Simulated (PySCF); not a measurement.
These are PBE-D3(BJ)/def2-SVP // CAM-B3LYP-D3(BJ)/def2-SVP (PySCF) values and carry that method's errors. All species are isolated molecules in the gas phase. 

Reference species: cyclo-B6N6 (neutral, multiplicity 1).

The HOMO–LUMO gap is 4.27 eV and the dipole moment is 0.00 D. The LUMO is -2.22 eV and the HOMO is -6.49 eV.

After one change: the HOMO–LUMO gap goes up by 1.55 eV; the dipole moment is nearly the same; the LUMO goes up by 0.92 eV; the HOMO decreases by 0.63 eV.

Q: What was changed between the two runs? The new species is one of these.
(A) cyclo-B5N5
(B) cyclo-B8N8
(C) cyclo-B12N12
(D) cyclo-B11N11

A: A, cyclo-B5N5
